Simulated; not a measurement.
Someone proposes this structure and relaxes it. C2H12Si3 (intended: SMILES [SiH3]CC[SiH2][SiH3]), positions of Si1 and C2 exchanged.

```xyz
17

Si    -1.0259     0.1273     0.4872
C     -2.5716     1.1388     0.1795
C     -0.3635    -0.2595    -0.8333
Si     1.1731    -1.2911    -0.5372
Si     2.7345    -0.0668     0.4904
H     -3.5234     0.3493    -0.6160
H     -3.1851     1.4957     1.4671
H     -2.2169     2.3641    -0.5518
H     -1.3108    -0.7846     1.0541
H     -0.3303     0.7357     1.1028
H     -0.0713     0.6518    -1.3977
H     -1.0675    -0.8576    -1.4503
H      1.7011    -1.7497    -1.8303
H      0.8332    -2.4571     0.2915
H      3.0442     1.1129    -0.3305
H      3.9488    -0.8755     0.6721
H      2.2314     0.3662     1.8023
```
Charge 0, spin multiplicity 1.

**Question.** Where does a relaxation with B3LYP (VWN5)/def2-TZVP, restricted take it?

**Answer.** After 18 energy evaluations the energy has fallen by 244.1 kcal/mol and it ends as an isomer of the intended molecule, SMILES C[SiH2]C[SiH2][SiH3]. The exchange itself already gave this C–Si–C–Si–Si chain; the relaxation adjusts bond lengths and angles, and no atom migrates. Against the start: Newly counted as bonds: C2–H6 (1.47 → 1.09 Å), C2–H7 (1.47 → 1.09 Å), C2–H8 (1.47 → 1.09 Å). The end point (C1): minimum.

Final geometry:
```xyz
17

Si    -1.2614     0.2970     0.5970
C     -2.8289     1.2187     0.1242
C     -0.3187    -0.3069    -0.9172
Si     1.2445    -1.3222    -0.6181
Si     2.9501    -0.1362     0.4916
H     -3.5058     0.5779    -0.4458
H     -3.3614     1.5596     1.0151
H     -2.6018     2.0958    -0.4865
H     -1.6079    -0.8670     1.4539
H     -0.3815     1.1930     1.3927
H     -0.0535     0.5606    -1.5314
H     -0.9960    -0.9196    -1.5231
H      1.7934    -1.7888    -1.9205
H      0.9128    -2.5349     0.1757
H      3.2359     1.1444    -0.2061
H      4.1954    -0.9453     0.5023
H      2.5847     0.1739     1.8961
```

The intended structure (SMILES [SiH3]CC[SiH2][SiH3]) lies 14.7 kcal/mol higher at this level. Bonds are judged by distance (1.2 times the sum of covalent radii, 1.32 for bridging hydrogen, 1.5 where pieces are held stiffly; atoms across a flat four-ring of two O, N, S or halogen bridges, and doubly bridged s-block atoms, are not joined).
